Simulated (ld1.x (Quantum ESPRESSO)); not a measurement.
uranium: PAW pseudisation with PBE, fully relativistic reference atom.

```json
{
 "Element": "U (Z = 92)",
 "Generator": "ld1.x (Quantum ESPRESSO) 7.5",
 "Type": "PAW",
 "Functional": "PBE",
 "Relativity": "fully relativistic",
 "Frozen core": "[Rn]",
 "Valence charge": "6",
 "Reference configuration": "5f3 6d1 7s0 7p0 (charge +2)",
 "Partial waves": "7s (bound, empty): rcut 2.75, rcutus 5.30 bohr; 7s channel at -0.7 Ry: rcut 2.75, rcutus 5.30 bohr; 7p (bound, empty): rcut 3.10, rcutus 4.00 bohr; 7p channel at 1.8 Ry: rcut 3.10, rcutus 4.00 bohr; 6d (bound): rcut 2.50, rcutus 3.25 bohr; 6d channel at 1 Ry: rcut 2.50, rcutus 3.25 bohr; 5f (bound): rcut 1.60, rcutus 2.15 bohr; 5f channel at 4.1 Ry: rcut 1.60, rcutus 2.15 bohr",
 "Local potential": "all-electron potential smoothed inside 2.40 bohr (lloc = -2)",
 "Core correction": "a·sin(br)/r model core inside 1.95 bohr",
 "Augmentation charge": "BESSEL, radius 1.45 bohr"
}
```

Open shells are filled in proportion to 2j + 1 (rel_dist='average').

Poles of the logarithmic derivatives, all-electron (AE) and pseudo (PS). s: poles at -1.0, 0.6, 3.1 (AE) and -1.2, -1.0, 1.1, 4.4 (PS) Ry. p1/2: poles at -0.6, 1.1, 3.6 (AE) and -0.6, 1.1, 3.6 (PS) Ry. p3/2: poles at -2.5, -0.5, 1.4, 4.1 (AE) and -0.5, 1.4, 3.7 (PS) Ry. d3/2: poles at -1.0, 0.3, 2.3 (AE) and -1.0, 0.3, 2.2, 4.2 (PS) Ry. d5/2: poles at -1.0, 0.3, 2.4 (AE) and -1.0, 0.3, 2.4 (PS) Ry. f5/2: poles at 0.1, 1.7, 4.0 (AE) and 0.1, 1.7, 4.0 (PS) Ry. f7/2: poles at 0.1, 1.7, 4.0 (AE) and 0.1, 1.7, 4.0 (PS) Ry. Test radius 5.74 bohr.

- Configuration tests: test run stopped at test 6 of 7 (negative rho), 4 before it not solved; not counted: 5f3 6d1 7s2 7p0 (solver errors, printed error -173 eV); 5f2 6d1 7s2 7p0 (solver errors, printed error -115 eV); 5f2 6d2 7s1 7p0 (solver errors, printed error -3.2 eV); 1 more

The ghost test of this file was not conclusive.

The run behind this took 8.2 s (wall time) on one thread (processor not recorded).
